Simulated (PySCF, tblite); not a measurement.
Isomers of [C5H9NO]+ (charge +1 and doublet state). Level: GFN2-xTB in tblite, geometry and Hessian alike; calculated harmonic values, unscaled, isolated species. Errors from tens to a few hundred cm⁻¹ against measured bands are possible. One conformer each. Open shells enter through the occupations alone, without spin polarisation, and single modes of such species can be off by tens of per cent.

Electronic energies: B3LYP/pcH-1 single points on the GFN2-xTB geometries (PySCF, gas phase).

```json
{"SMILES": "CC(=[O+])NC1CC1", "electronic energy, lowest = 0 (kJ/mol)": "40.3"}
{"SMILES": "C/C=N\\CCC=[O+]", "electronic energy, lowest = 0 (kJ/mol)": "55.0"}
{"SMILES": "[NH2+][C@H]1CCC(=O)C1", "electronic energy, lowest = 0 (kJ/mol)": "0.0"}
```

Q: How do GFN2-xTB zero-point energies change the relative energies?

A: 
| SMILES | ZPE (kJ/mol) | of it from modes above 1550 cm⁻¹ | electronic (kJ/mol) | with ZPE, lowest = 0 (kJ/mol) | lowest mode (cm⁻¹) | rings |
| --- | --- | --- | --- | --- | --- | --- |
| [NH2+][C@H]1CCC(=O)C1 | 345.9 | 177.4 | 0.0 | 0.0 | 90 | 1 |
| CC(=[O+])NC1CC1 | 340.4 | 176.7 | 40.3 | 34.9 | 68 | 1 |
| C/C=N\CCC=[O+] | 339.3 | 180.7 | 55.0 | 48.3 | 52 | 0 |

The zero-point energies span 6.6 kJ/mol, from `C/C=N\CCC=[O+]` to `[NH2+][C@H]1CCC(=O)C1`. The order is unchanged.

Q: And how do the electronic energies of GFN2-xTB itself compare?

A: `[NH2+][C@H]1CCC(=O)C1` 0.0; `CC(=[O+])NC1CC1` 36.5; `C/C=N\CCC=[O+]` 62.7 kJ/mol, lowest = 0. Against the energies above, taken from the same isomer `[NH2+][C@H]1CCC(=O)C1`, the largest difference is 7.7 kJ/mol.

Q: What do entropy and thermal enthalpy add at 298.15 K and 1 bar (rigid rotor, harmonic oscillator, one conformer each)?

A: 
```json
{"SMILES": "[NH2+][C@H]1CCC(=O)C1", "point group": "C1", "symmetry number": "1", "S (J/(mol K))": "356.0", "H − H(0) (kJ/mol)": "22.17", "ZPE + H − H(0) − TS (kJ/mol)": "262.0"}
{"SMILES": "CC(=[O+])NC1CC1", "point group": "C1", "symmetry number": "1", "S (J/(mol K))": "376.8", "H − H(0) (kJ/mol)": "24.01", "ZPE + H − H(0) − TS (kJ/mol)": "252.1"}
{"SMILES": "C/C=N\\CCC=[O+]", "point group": "C1", "symmetry number": "1", "S (J/(mol K))": "379.9", "H − H(0) (kJ/mol)": "24.41", "ZPE + H − H(0) − TS (kJ/mol)": "250.4"}
```

S holds R ln(2S + 1) for the spin.

Wall times with 16 atoms in the input: PySCF (3 runs), 61 s to 1.9 min each. They ran on one thread of various Arm Neoverse and Intel Xeon processors. The times give a sense of scale. The hosts were shared with other jobs, which can slow a run.
